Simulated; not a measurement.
A set of 12 reactions (group exchange), with CCSD(T)/CBS values in kJ/mol:

```json
{"reaction": "`[SiH3]OB(S)S` + `C/N=C(/O)F` → `O/C(F)=N/[SiH3]` + `COB(S)S`", "ΔE": "59.0"}
{"reaction": "`C=CCCCC` + `CC` → `C=CCCCCC` + CH₄", "ΔE": "-8.1"}
{"reaction": "`CNB(N)O` + `CCCN` → `NCB(N)O` + `CCNC`", "ΔE": "97.5"}
{"reaction": "`[GeH3][Se][GeH3]` + `CB1O[SiH2]1` → `CB1O[SiH]1[GeH3]` + `[GeH3][SeH]`", "ΔE": "42.6"}
{"reaction": "`N[SiH2][CH2][GeH2][NH2]` + `CON` → `CO[SiH2]N` + `N[CH2][GeH2][NH2]`", "ΔE": "-218.2"}
{"reaction": "`N[SiH2]OCO` + `CCN` → `NCC[SiH2]N` + `OCO`", "ΔE": "110.1"}
{"reaction": "`[BH2][GeH2][O][SiH2]F` + `C=C(C)C` → `C=C(C)[SiH2]F` + `[BH2][GeH2][O]C`", "ΔE": "194.3"}
{"reaction": "`[CH3][SnH2][SiH2]N` + `COCF` → `COC(C)F` + `N[SiH2][SnH3]`", "ΔE": "-0.5"}
{"reaction": "`[CH3][AlH][CH2][GeH3]` + CH₄ → `C[CH2][GeH3]` + `[CH3][AlH2]`", "ΔE": "70.7"}
{"reaction": "`[CH3][AlH][CH2]S` + `N=COBN` → `[CH3][AlH][O]BN` + `N=CCS`", "ΔE": "-125.3"}
{"reaction": "`C[O][Ge]([OH])([SiH3])[Cl]` + `NCF` → `C[O][Ge]([OH])([F])[Cl]` + `NC[SiH3]`", "ΔE": "-69.8"}
{"reaction": "`CC(O)C#N` + `[F][GaH2]` → `N#[C][GaH][F]` + `CCO`", "ΔE": "-52.4"}
```

Isolated molecules relaxed with PBE0-D4/def2-TZVP; ΔE leaves out vibrations. CCSD(T)/CBS adds triple-zeta CCSD(T) − MP2 to the extrapolated MP2 energy (def2 sets, frozen cores). This one scheme is used for every species. Double bonds are as drawn, so ΔE can hold a change between cis and trans. Functionals use def2-TZVPP. def2 core potentials past Kr. For Ga, Ge, Se, Sn outer-core shells are correlated without core-valence functions, which leaves a few kJ/mol of doubt a bond. Scalar relativity is left out up to krypton. Each species was taken in one conformer, which may not be the lowest. Close contacts that the SMILES don't draw, and that count in the energies: S···Al 2.50 Å in `[CH3][AlH][CH2]S`.

Q: Give the mean, mean absolute and largest difference (level minus CCSD(T)/CBS, kJ/mol) for: PBE0-D4, ωB97X-V, ωB97M-V, B2PLYP, PBE, r2SCAN, HF/def2-TZVPP, MP2/def2-TZVPP, CCSD/def2-TZVPP, CCSD(T)/def2-TZVPP, MP2/def2-QZVPP, HF/CBS(def2), MP2/CBS(def2), CCSD/CBS(def2). (Best estimate.)

A: the program gave:
| level | mean | mean absolute | largest |
| --- | --- | --- | --- |
| PBE0-D4 | 1.9 | 8.3 | 18.8 |
| ωB97X-V | -0.2 | 5.1 | -9.3 |
| ωB97M-V | 0.3 | 3.7 | 8.6 |
| B2PLYP | 0.0 | 2.4 | 5.8 |
| PBE | 1.7 | 11.9 | 22.8 |
| r2SCAN | 2.0 | 6.1 | 15.6 |
| HF/def2-TZVPP | -1.9 | 11.9 | -25.3 |
| MP2/def2-TZVPP | -0.2 | 3.2 | -10.7 |
| CCSD/def2-TZVPP | -1.3 | 2.2 | -5.0 |
| CCSD(T)/def2-TZVPP | -0.6 | 2.0 | 5.4 |
| MP2/def2-QZVPP | 0.1 | 4.0 | -10.1 |
| HF/CBS(def2) | -2.1 | 13.1 | -27.4 |
| MP2/CBS(def2) | 0.4 | 4.1 | -10.1 |
| CCSD/CBS(def2) | -0.6 | 2.4 | -6.9 |

The largest T1 diagnostic in the set is 0.015, for `CB1O[SiH2]1` (customary mark 0.02).

CCSD(T)/CBS is a level of theory with its own doubt, and the functionals carry their triple-zeta basis error, so these figures describe this set and don't rank the functionals.

Wall times of runs on species here (4 to 21 atoms): PBE0-D4/def2-TZVPP single point (47 runs), 0.25 to 11 s each on 2 to 4 threads, plus one NVIDIA H100 GPU for 4 of the runs; wB97X-V/def2-TZVPP single point (47 runs), 0.75 to 17 s each on 2 to 4 threads, plus one NVIDIA H100 GPU for 4 of the runs; wB97M-V/def2-TZVPP single point (47 runs), 0.9 to 27 s each on 2 to 4 threads, plus one NVIDIA H100 GPU for 4 of the runs; MP2/def2-QZVPP single point (37 runs), 5.5 to 43 s each on 2 to 4 threads, plus one NVIDIA H100 GPU for 6 of the runs; PBE0-D4/def2-TZVP relaxation (47 runs), 0.85 s to 3.1 min each on 2 to 4 threads, plus one NVIDIA H100 GPU for 8 of the runs; PBE0-D4/def2-TZVP vibrational analysis (26 runs), 1.7 s to 3.6 min each on 2 to 4 threads. They ran on various AMD EPYC and Arm Neoverse processors (where recorded). Some hosts and some GPUs were shared, and the program was a development build.
